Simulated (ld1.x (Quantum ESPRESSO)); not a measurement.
**Building the TM potential for No (Z = 102) (PBEsol, fully relativistic).**

Input for ld1.x (Quantum ESPRESSO) 7.5:

```
&input
   title='No', zed=102., rel=2, dft='PBESOL', iswitch=3,
   config='[Rn] 5f14 6d0 7s1 7p1', rel_dist='average',
   nld=7, rlderiv=2.60, eminld=-4.0, emaxld=5.0, deld=0.02
 /
 &inputp
   pseudotype=2, tm=.true., lloc=2,
   nlcc=.false.,
   file_pseudopw='No.UPF', file_wfcaegen='ae.wfc', file_wfcncgen='nc.wfc', file_beta='beta', file_chi='chi'
 /
4
7S  1  0   1.00   0.00  2.35  2.35  0.0
6P  2  1   6.00   0.00  2.10  2.10  0.0
5F  4  3  14.00   0.00  1.05  1.05  0.0
6D  3  2   0.00   0.00  2.40  2.40  0.0
 &test
   configts(1)='5f14 6p6 6d0 7s1 7p1'
 /
```

Command:

```bash
ld1.x < No.in > No.out
```

The program printed (shortened: banner, matrices, multipoles, cross overlaps and the repeated all-electron block are left out):

```
Program LD1 v.7.5
 classical turning point too close to mesh           7           1           1
 classical turning point too close to mesh           7           1          -2
 state nlj           5           3   3.5000000000000000       not converged
 state nlj           6           1  0.50000000000000000       not converged
 state nlj           6           1   1.5000000000000000       not converged
 state nlj           5           3   2.5000000000000000       not converged
 state nlj           5           3   3.5000000000000000       not converged
 state nlj           6           2   1.5000000000000000       not converged
 state nlj           6           2   2.5000000000000000       not converged
 state nlj           7           0  0.50000000000000000       not converged
 state nlj           7           1  0.50000000000000000       not converged
 state nlj           7           1   1.5000000000000000       not converged
     --------------------------- All-electron run ----------------------------

     No
     dirac relativistic calculation

     atomic number is102.00
     dft =PBESOL   lsd =0 sic =0 latt =0  beta=0.20 tr2=1.0E-14
     Exchange-correlation= PBESOL
                           (   1   4  10   8   0   0   0)
     mesh =1299 r(mesh) =  99.48702 a.u. xmin = -7.00 dx = 0.01250
     1 Ry =  13.60569312 eV, c = 137.03599908

     n l j   nl                  e(Ry)          e(Ha)          e(eV)
     Spin orbit split results
     1 0 0.5 1S 1( 2.00)    -11021.4642     -5510.7321   -149954.6591
     2 0 0.5 2S 1( 2.00)     -2143.9207     -1071.9604    -29169.5276
     2 1 0.5 2P 1( 2.00)     -2072.3821     -1036.1910    -28196.1947
     2 1 1.5 2P 1( 4.00)     -1594.8962      -797.4481    -21699.6677
     3 0 0.5 3S 1( 2.00)      -558.0088      -279.0044     -7592.0961
     3 1 0.5 3P 1( 2.00)      -525.8142      -262.9071     -7154.0673
     3 1 1.5 3P 1( 4.00)      -412.8301      -206.4151     -5616.8401
     4 0 0.5 4S 1( 2.00)      -150.1437       -75.0718     -2042.8086
     4 1 0.5 4P 1( 2.00)      -135.2803       -67.6401     -1840.5820
     4 1 1.5 4P 1( 4.00)      -104.3286       -52.1643     -1419.4627
     3 2 1.5 3D 1( 4.00)      -364.6399      -182.3200     -4961.1788
     3 2 2.5 3D 1( 6.00)      -343.3328      -171.6664     -4671.2811
     5 0 0.5 5S 1( 2.00)       -34.7676       -17.3838      -473.0371
     5 1 0.5 5P 1( 2.00)       -28.5870       -14.2935      -388.9463
     5 1 1.5 5P 1( 4.00)       -20.4181       -10.2091      -277.8026
     4 2 1.5 4D 1( 4.00)       -81.6007       -40.8004     -1110.2347
     4 2 2.5 4D 1( 6.00)       -76.1871       -38.0935     -1036.5779
     6 0 0.5 6S 1( 2.00)        -4.8287        -2.4143       -65.6974
     5 2 1.5 5D 1( 4.00)       -11.5684        -5.7842      -157.3957
     5 2 2.5 5D 1( 6.00)       -10.3741        -5.1871      -141.1472
     4 3 2.5 4F 1( 6.00)       -46.2252       -23.1126      -628.9256
     4 3 3.5 4F 1( 8.00)       -44.7034       -22.3517      -608.2207
     6 1 0.5 6P 1( 2.00)        -2.9935        -1.4967       -40.7284
     6 1 1.5 6P 1( 4.00)        -1.7751        -0.8875       -24.1510
     5 3 2.5 5F 1( 6.00)        -0.6560        -0.3280        -8.9259
     5 3 3.5 5F 1( 8.00)        -0.4845        -0.2423        -6.5921
     6 2 1.5 6D 1( 0.00)        -0.1359        -0.0680        -1.8493
     6 2 2.5 6D 1( 0.00)        -0.1007        -0.0504        -1.3704
     7 0 0.5 7S 1( 1.00)        -0.3944        -0.1972        -5.3664
     7 1 0.5 7P 1( 0.33)        -0.1627        -0.0813        -2.2133
     7 1 1.5 7P 1( 0.67)        -0.1072        -0.0536        -1.4582
     Averaged results
     1 0     1S 1( 2.00)    -11021.4642     -5510.7321   -149954.6591
     2 0     2S 1( 2.00)     -2143.9207     -1071.9604    -29169.5276
     2 1     2P 1( 6.00)     -1754.0581      -877.0291    -23865.1767
     3 0     3S 1( 2.00)      -558.0088      -279.0044     -7592.0961
     3 1     3P 1( 6.00)      -450.4915      -225.2458     -6129.2491
     4 0     4S 1( 2.00)      -150.1437       -75.0718     -2042.8086
     4 1     4P 1( 6.00)      -114.6458       -57.3229     -1559.8358
     3 2     3D 1(10.00)      -351.8557      -175.9278     -4787.2402
     5 0     5S 1( 2.00)       -34.7676       -17.3838      -473.0371
     5 1     5P 1( 6.00)       -23.1411       -11.5705      -314.8505
     4 2     4D 1(10.00)       -78.3525       -39.1763     -1066.0406
     6 0     6S 1( 2.00)        -4.8287        -2.4143       -65.6974
     5 2     5D 1(10.00)       -10.8518        -5.4259      -147.6466
     4 3     4F 1(14.00)       -45.3556       -22.6778      -617.0942
     6 1     6P 1( 6.00)        -2.1812        -1.0906       -29.6768
     5 3     5F 1(14.00)        -0.5580        -0.2790        -7.5923
     6 2     6D 1( 0.00)        -0.1148        -0.0574        -1.5620
     7 0     7S 1( 1.00)        -0.3944        -0.1972        -5.3664
     7 1     7P 1( 1.00)        -0.1257        -0.0628        -1.7099

     final scf error:  8.1E-15 reached in  30 iterations

     Etot =  -73606.750162 Ry,  -36803.375081 Ha,-1001470.854483 eV

     Ekin =   97035.370508 Ry,   48517.685254 Ha, 1320233.473203 eV
     Encl = -196515.896883 Ry,  -98257.948442 Ha,-2673734.986783 eV
     Eh   =   27024.803870 Ry,   13512.401935 Ha,  367691.188161 eV
     Exc  =   -1151.027656 Ry,    -575.513828 Ha,  -15660.529064 eV

     normalization and overlap integrals

     s(1S/1S) =  1.000000  <r> =   0.0116  <r2> =    0.0002  r(max) =   0.0066
     s(2S/2S) =  1.000000  <r> =   0.0477  <r2> =    0.0028  r(max) =   0.0408
     s(2P/2P) =  1.000000  <r> =   0.0380  <r2> =    0.0019  r(max) =   0.0291
     s(2P/2P) =  1.000000  <r> =   0.0497  <r2> =    0.0030  r(max) =   0.0388
     s(3S/3S) =  1.000000  <r> =   0.1251  <r2> =    0.0181  r(max) =   0.1165
     s(3P/3P) =  1.000000  <r> =   0.1168  <r2> =    0.0161  r(max) =   0.1081
     s(3P/3P) =  1.000000  <r> =   0.1378  <r2> =    0.0221  r(max) =   0.1271
     s(4S/4S) =  1.000000  <r> =   0.2696  <r2> =    0.0823  r(max) =   0.2592
     s(4P/4P) =  1.000000  <r> =   0.2665  <r2> =    0.0811  r(max) =   0.2528
     s(4P/4P) =  1.000000  <r> =   0.3061  <r2> =    0.1065  r(max) =   0.2938
     s(3D/3D) =  1.000000  <r> =   0.1180  <r2> =    0.0164  r(max) =   0.0978
     s(3D/3D) =  1.000000  <r> =   0.1240  <r2> =    0.0179  r(max) =   0.1028
     s(5S/5S) =  1.000000  <r> =   0.5453  <r2> =    0.3328  r(max) =   0.5221
     s(5P/5P) =  1.000000  <r> =   0.5609  <r2> =    0.3537  r(max) =   0.5353
     s(5P/5P) =  1.000000  <r> =   0.6439  <r2> =    0.4658  r(max) =   0.6065
     s(4D/4D) =  1.000000  <r> =   0.2992  <r2> =    0.1031  r(max) =   0.2794
     s(4D/4D) =  1.000000  <r> =   0.3104  <r2> =    0.1107  r(max) =   0.2901
     s(6S/6S) =  1.000000  <r> =   1.2068  <r2> =    1.6306  r(max) =   1.0915
     s(5D/5D) =  1.000000  <r> =   0.7008  <r2> =    0.5582  r(max) =   0.6457
     s(5D/5D) =  1.000000  <r> =   0.7290  <r2> =    0.6042  r(max) =   0.6620
     s(4F/4F) =  1.000000  <r> =   0.2921  <r2> =    0.0991  r(max) =   0.2405
     s(4F/4F) =  1.000000  <r> =   0.2974  <r2> =    0.1025  r(max) =   0.2435
     s(6P/6P) =  1.000000  <r> =   1.3472  <r2> =    2.0486  r(max) =   1.1913
     s(6P/6P) =  1.000000  <r> =   1.6484  <r2> =    3.0816  r(max) =   1.4191
     s(5F/5F) =  1.000000  <r> =   1.0370  <r2> =    1.3367  r(max) =   0.7788
     s(5F/5F) =  1.000000  <r> =   1.0835  <r2> =    1.4798  r(max) =   0.7985
     s(6D/6D) =  1.000000  <r> =   3.3852  <r2> =   14.5450  r(max) =   2.1437
     s(6D/6D) =  1.000000  <r> =   3.8777  <r2> =   19.1934  r(max) =   2.3989
     s(7S/7S) =  1.000000  <r> =   3.6291  <r2> =   15.0128  r(max) =   3.0042
     s(7P/7P) =  1.000000  <r> =   4.9713  <r2> =   28.4980  r(max) =   4.0553
     s(7P/7P) =  1.000000  <r> =   6.0935  <r2> =   42.6162  r(max) =   5.0786

     ------------------------ End of All-electron run ------------------------

     --------------------- Generating NC pseudopotential ---------------------

      Generating local pot.: lloc=2, j= 1.50, matching radius rcloc =   2.4000

      Generating local pot.: lloc=2, j= 2.50, matching radius rcloc =   2.4000

     Fully relativistic calculation: |psi|^2

     Wfc 7S LC norm =  0.99995775 SC norm =  0.00003986 missing  0.00000239

     Wfc 6P LC norm =  0.99965289 SC norm =  0.00034700 missing  0.00000011

     Wfc 6P LC norm =  0.99977260 SC norm =  0.00022611 missing  0.00000129

     Wfc 5F LC norm =  0.99941721 SC norm =  0.00058279 missing  0.00000000

     Wfc 5F LC norm =  0.99945329 SC norm =  0.00054609 missing  0.00000062

      Wfc   7S  rcut= 2.340  Using Troullier-Martins method

      Wfc   6P  rcut= 2.117  Using Troullier-Martins method

      Wfc   6P  rcut= 2.117  Using Troullier-Martins method

      Wfc   5F  rcut= 1.051  Using Troullier-Martins method

      Wfc   5F  rcut= 1.051  Using Troullier-Martins method

     ------------------- End of pseudopotential generation -------------------

 classical turning point too close to mesh           7           1           1
 classical turning point too close to mesh           7           1          -2
 state nlj           5           3   3.5000000000000000       not converged
 state nlj           6           1  0.50000000000000000       not converged
 state nlj           6           1   1.5000000000000000       not converged
 state nlj           5           3   2.5000000000000000       not converged
 state nlj           5           3   3.5000000000000000       not converged
 state nlj           6           2   1.5000000000000000       not converged
 state nlj           6           2   2.5000000000000000       not converged
 state nlj           7           0  0.50000000000000000       not converged
 state nlj           7           1  0.50000000000000000       not converged
 state nlj           7           1   1.5000000000000000       not converged
     Computing logarithmic derivative in   2.60204
     Message from routine run_pseudo:
     Warning: convergence not achieved
     Computing logarithmic derivative in   2.60204
     Computing the partial wave expansion
     R is outside the sphere for l=    0 j= 0.50
     R is outside the sphere for l=    1 j= 0.50
     R is outside the sphere for l=    1 j= 1.50
       no projector for channel:   2
       no projector for channel:   2
     R is outside the sphere for l=    3 j= 2.50
     R is outside the sphere for l=    3 j= 3.50

     ---------------------- Testing the pseudopotential ----------------------

     No
     dirac relativistic calculation

     atomic number is102.00   valence charge is 22.00
     dft =PBESOL   lsd =0 sic =0 latt =0  beta=0.20 tr2=1.0E-14
     mesh =1299 r(mesh) =  99.48702 xmin = -7.00 dx = 0.01250

     n l  j  nl             e AE (Ry)       e PS (Ry)    De AE-PS (Ry)
     4 3 2.5 5F   1( 6.00)       -0.65604       -0.65573       -0.00032
     4 3 3.5 5F   1( 8.00)       -0.48451       -0.48457        0.00006
     2 1 0.5 6P   1( 2.00)       -2.99348       -2.99348       -0.00000
     2 1 1.5 6P   1( 4.00)       -1.77507       -1.77507        0.00001
     3 2 1.5 6D   1( 0.00)       -0.13592       -0.11309       -0.02283  !
     3 2 2.5 6D   1( 0.00)       -0.10072       -0.11309        0.01237  !
     1 0 0.5 7S   1( 1.00)       -0.39442       -0.39442       -0.00000
     3 1 0.5 7P   1( 0.33)       -0.16267       -0.16476        0.00208
     3 1 1.5 7P   1( 0.67)       -0.10717       -0.10946        0.00229

     eps = 5.4E-11  iter =201

     Etot =  -73606.750162 Ry,  -36803.375081 Ha,-1001470.854483 eV
     Etotps =  -334.796042 Ry,    -167.398021 Ha,   -4555.132211 eV

     Ekin =     302.292407 Ry,     151.146204 Ha,    4112.897729 eV
     Encl =    -697.454169 Ry,    -348.727085 Ha,   -9489.347397 eV
     Ehrt =     323.225604 Ry,     161.612802 Ha,    4397.708374 eV
     Ecxc =     -31.740904 Ry,     -15.870452 Ha,    -431.857001 eV
     Epseu=    -231.118980 Ry,    -115.559490 Ha,   -3144.533916 eV

     ---------------------- End of pseudopotential test ----------------------
```

Note: ghost state, extra bound levels that the all-electron valence spectrum of the same l lacks: s at -8.4 eV. A true bound ghost makes a file unfit for plane-wave use.

Generation and configuration tests took about 9.7 s on one core of a shared server CPU.
